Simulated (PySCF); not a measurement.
- GFN2-xTB structure
- GIAO PBE0/pcSseg-1 shieldings
- code: PySCF
- isolated molecule, a single conformation, fast rotation and ring inversion assumed for equivalent nuclei, non-relativistic

Chemical shifts δ = σref − σ; TMS for ¹H and ¹³C, all at this level. Shifts are as computed. Against solution values, carbons near 30 ppm lie about +3 ppm off and those near 130 ppm about +5 ppm. Of 1211 compounds with measured shifts, 218 miss one by over three times the rms of a fit or turn the order of signals round; such compounds aren't used in these exercises. OH and NH positions are gas-phase values without hydrogen bonding to other molecules.

Problem. Order these molecules by the shift of their most deshielded carbon-bound hydrogen, lowest δ first.
A. Cc1[nH]nnc1[SiH3]
B. C=CC[Si]1(C#N)[SiH2]C[SiH2]1
C. CC(C)C
D. C=CC(=C)C(=C)CC(F)F

Solution. C (1.61 ppm, hydrogen on an sp3 CH), A (2.59 ppm, hydrogen on a methyl carbon on an aromatic ring), B (6.26 ppm, hydrogen on an alkene CH), D (6.79 ppm, hydrogen on an alkene CH).

Problem. Order these molecules by the shift of their most shielded carbon-bound hydrogen, lowest δ first.
A. CC(C)C
B. C=CC(=C)C(=C)CC(F)F
C. C=CC[Si]1(C#N)[SiH2]C[SiH2]1

Solution. C (0.58 ppm, hydrogen on an sp3 CH2 bonded to 2 Si), A (0.96 ppm, hydrogen on a methyl carbon), B (2.83 ppm, hydrogen on an allylic sp3 CH2).

Problem. How many ¹³C and ¹H signals does each give (equivalence by symmetry and fast rotation, but not about amide C–N or C=N bonds)? `Cc1[nH]nnc1[SiH3]`, `CC(C)C`, `C=CC[Si]1(C#N)[SiH2]C[SiH2]1`, `C=CC(=C)C(=C)CC(F)F`

Solution. Cc1[nH]nnc1[SiH3]: 3 C, 3 H; CC(C)C: 2 C, 2 H; C=CC[Si]1(C#N)[SiH2]C[SiH2]1: 5 C, 8 H; C=CC(=C)C(=C)CC(F)F: 8 C, 9 H.

Time and hardware: 4 timed runs behind this (PBE0/pcSseg-1 NMR shielding; inputs of 14 to 20 atoms) needed 7 s to 2.7 min of wall time each, on one thread of Arm Neoverse V2 or Intel Xeon at 2.5 GHz (where recorded). Some hosts were shared, so the times are rough.
